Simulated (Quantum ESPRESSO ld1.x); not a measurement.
Q: Fr61+, 26 electrons, occupied as [Ar] 3d8 (the NIST ground configuration). Calculated with ld1.x of Quantum ESPRESSO 7.5: Dirac Kohn-Sham, revPBE, spin-unpolarised, spherical densities, point nucleus; open shells fill j = l - 1/2 first.

Spin-orbit splittings of the eigenvalues, e(l+1/2) - e(l-1/2), with zeta = 2 splitting/(2l+1) and mean radii in bohr:

| shell | occ. | splitting (eV) | zeta (eV) | <r> j=l-1/2 | <r> j=l+1/2 |
|---|---|---|---|---|---|
| 2p | 6 | ? | ? | 0.04992 | 0.05938 |
| 3p | 6 | 713.6 | 475.7 | 0.1458 | 0.1613 |
| 3d | 8 | 153.1 | 61.24 | 0.1387 | 0.1434 |

Estimate the 2p splitting.

A: 2933 eV (zeta = 1955 eV).

Timing: the run behind this took 1.1 s (wall time) on one thread (processor not recorded).
